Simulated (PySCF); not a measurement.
H$_{4}$BFO (SMILES BF.O), singlet, at a GFN2-xTB geometry.

Input for PySCF:
```python
from pyscf import gto, scf
from pyscf.prop import polarizability

mol = gto.M(
    atom='''
B    -0.697773    0.194220    0.158520
H    -0.965587    0.446112    1.282708
H    -1.555931   -0.158565   -0.575021
F     0.163871    1.105959   -0.412056
O     0.351780   -1.149311    0.262305
H     1.086922   -0.777133    0.766927
H     0.634384   -1.240657   -0.657143
''',
    basis='6-31g',
    charge=0,
    spin=0,
    verbose=4,
)

mf = scf.RHF(mol)
mf.kernel()
alpha = mf.Polarizability().polarizability()[2, 2]
print('alpha_zz =', alpha)
```

### Question
Give the nuclear repulsion energy at the level HF/6-31G, polarisability in PySCF.

### Answer
74.9967 Eh

### Question
Predict the polarisability along z from HF/6-31G, polarisability.

### Answer
17.9 bohr³

### Question
Give the dipole moment at the level HF/6-31G, polarisability.

### Answer
3.99 D

### Question
Predict the number of basis functions from HF/6-31G, polarisability.

### Answer
35
